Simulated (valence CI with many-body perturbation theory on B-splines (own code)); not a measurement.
**Missing levels of Bk⁸⁴⁺**

Computed by configuration interaction combined with many-body perturbation theory (CI+MBPT): three valence electrons over a frozen Dirac-Fock core [Ne], radial functions for each j: 11 s, 11 p, 10 d, 8 f, 5 g, 2 h, with the one-electron correlation potential Σ1 (screened to all orders), the two-electron term Σ2, the three-electron term Σ3, Breit, model QED; selected single and double excitations, second order for the rest, scaled by the run's own slope (own B-spline code, finite nucleus).

No measured spectrum was set against this ion. As an estimate, large intervals hold to a few tenths of a per cent, small ones and those within an open d or f shell to about a per cent.

```tsv
Level	E (eV)
(3s^2 3p1/2) J=1/2	0.0
(3s 3p1/2^2) J=1/2	?
(3s^2 3p3/2) J=3/2	1384.0
(3s 3p1/2 3p3/2) J=3/2 [a]	1604.4
(3s 3p1/2 3p3/2) J=5/2	1631.2
(3s 3p1/2 3p3/2) J=3/2 [b]	1653.3
(3s 3p1/2 3p3/2) J=1/2	1674.3
(3s^2 3d3/2) J=3/2	1723.0
(3s 3p1/2 3d3/2) J=3/2 [a]	?
(3p1/2^2 3p3/2) J=3/2	1926.2
(3s 3p1/2 3d3/2) J=5/2	1927.8
(3s 3p1/2 3d3/2) J=1/2	?
(3s 3p1/2 3d3/2) J=3/2 [b]	?
(3s^2 3d5/2) J=5/2	1987.2
(3s 3p1/2 3d5/2) J=5/2 [a]	?
(3p1/2^2 3d3/2) J=3/2	2220.2
(3s 3p1/2 3d5/2) J=7/2	2235.5
(3s 3p1/2 3d5/2) J=5/2 [b]	2249.8
(3s 3p1/2 3d5/2) J=3/2	2254.0
(3p1/2^2 3d5/2) J=5/2	?
```

Levels are named by their leading jj configuration (3d3/2^4 stands for four electrons in 3d with j = 3/2), which in mixed levels can hold well under half, so a name can repeat and another be missing. Letters in brackets count levels of one name in rising energy.

The levels stand in rising order. What does the calculation give for the missing energies?

(3s 3p1/2^2) J=1/2 266.7; (3s 3p1/2 3d3/2) J=3/2 [a] 1898.4; (3s 3p1/2 3d3/2) J=1/2 1968.5; (3s 3p1/2 3d3/2) J=3/2 [b] 1987.1; (3s 3p1/2 3d5/2) J=5/2 [a] 2212.9; (3p1/2^2 3d5/2) J=5/2 2529.5.

Run time: the calculation behind this took 51 s of wall time on one thread of Intel Xeon Platinum 8559C (Emerald Rapids). The host was shared with other jobs.
